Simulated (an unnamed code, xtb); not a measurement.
Species: C$_{2}$H$_{6}$ClIn (charge 0, singlet). SMILES: [In]([CH3])([CH3])[Cl]

Atoms: C1, In2, C3, Cl4, H5, H6, H7, H8, H9, H10. Bonds: C1-In2, C1-H5, C1-H6, C1-H7, In2-C3, In2-Cl4, C3-H8, C3-H9, C3-H10.

Optimised bond lengths (Å) and angles (degrees) at several levels: GFN-FF with xtb; GFN1-xTB with xtb; HF/def2-TZVP with the unnamed code; SVWN5/def2-TZVP with the unnamed code; PBE/def2-TZVP with the unnamed code; r2SCAN/def2-TZVP with the unnamed code; B3LYP-D3(BJ)/def2-TZVP with the unnamed code.

```
coordinate  GFN-FF  GFN1-xTB  HF/def2-TZVP  SVWN5/def2-TZVP  PBE/def2-TZVP  r2SCAN/def2-TZVP  B3LYP-D3(BJ)/def2-TZVP
----------  ------  --------  ------------  ---------------  -------------  ----------------  ----------------------
C1-In2       2.165     2.227         2.158            2.109          2.156             2.139                   2.156
C1-H5        1.086     1.089         1.084            1.100          1.098             1.091                   1.089
C1-H6        1.086     1.089         1.082            1.098          1.096             1.089                   1.088
In2-C3       2.165     2.227         2.158            2.109          2.156             2.139                   2.156
In2-Cl4      2.331     2.414         2.385            2.355          2.396             2.379                   2.396
In2-C1-H5    110.1     109.9         109.3            108.1          108.3             108.3                   108.3
In2-C1-H6    110.7     110.6         112.0            112.5          111.7             112.4                   111.8
H5-C1-H6     108.7     108.9         109.0            109.9          109.9             109.7                   109.8
H5-C1-H7     108.6     108.6         108.0            108.2          108.6             108.3                   108.6
H6-C1-H7     108.7     108.9         109.1            110.0          110.0             109.8                   109.9
```
